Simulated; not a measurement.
The rubidium ion Rb2+, 35 electrons, occupied as [Ar] 3d10 4s2 4p5. Method: Dirac Kohn-Sham, PBE, spin-unpolarised, spherical densities, finite nucleus; open shells fill j = l - 1/2 first; Fermi nuclear charge, rms radius 4.2036 fm; computed with a radial shooting solver on a logarithmic mesh with Libxc functionals.

Normalised radial functions P(r) = r R(r) (large component), r in bohr:

r           3p1/2   3d3/2
0.002003   0.0045  0.0000
0.002608   0.0067  0.0000
0.003396   0.0102  0.0001
0.004423   0.0156  0.0001
0.005759   0.0240  0.0002
0.007499   0.0372  0.0004
0.009764   0.0576  0.0009
0.01271    0.0887  0.0019
0.01656    0.1351  0.0038
0.02156    0.2026  0.0078
0.02807    0.2965  0.0156
0.03655    0.4190  0.0308
0.04722    0.5599  0.0582
0.06148    0.7072  0.1086
0.08006    0.8120  0.1947
0.1042     0.8042  0.3316
0.1357     0.6041  0.5303
0.1768     0.1668  0.7855
0.2302    -0.4563  1.0617
0.2997    -1.0862  1.2895
0.3902    -1.4748  1.3834
0.5081    -1.4604  1.2877
0.6617    -1.1000  1.0228
0.8616    -0.6250  0.6781
1.113     -0.2672  0.3727
1.449     -0.0770  0.1568
1.887     -0.0139  0.0479
2.457     -0.0014  0.0097
3.199     -0.0001  0.0012
4.166     0.0000  0.0001
5.425     0.0000  0.0000

3p1/2: eigenvalue -250.88 eV, 1 radial node at r = 0.191 bohr, <r> = 0.511 bohr, 90 % of the charge inside 0.779 bohr. 3d3/2: eigenvalue -124.73 eV, 0 radial nodes, <r> = 0.523 bohr, 90 % of the charge inside 0.851 bohr.

The calculation behind this took 0.1 s of wall time on one thread of Intel Xeon Platinum 8488C. The host was shared with other jobs.
